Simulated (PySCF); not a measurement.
Input for PySCF (sulfur trioxide with one S–O bond stretched to 1.3 times its relaxed length, run as a closed-shell singlet):
```python
from pyscf import gto, scf

mol = gto.M(
    atom='''
O    -0.69178694   -1.23678958   -0.04601210
S    -0.00000000    0.00000000   -0.00000000
O    -0.72514024    1.21840142   -0.00209182
O     1.84200535    0.02390462    0.06253510
''',
    basis='6-31g**',
    verbose=4,
)

mf = scf.RHF(mol)
mf.kernel()
mf.analyze()
```

What is the computed total energy (HF/6-31G** in PySCF)?

-621.8791 Eh

Give the number of basis functions at the level HF/6-31G**.

60

What dipole moment does HF/6-31G** give?

0.72 D

What is the computed nuclear repulsion energy (HF/6-31G**)?

169.9996 Eh
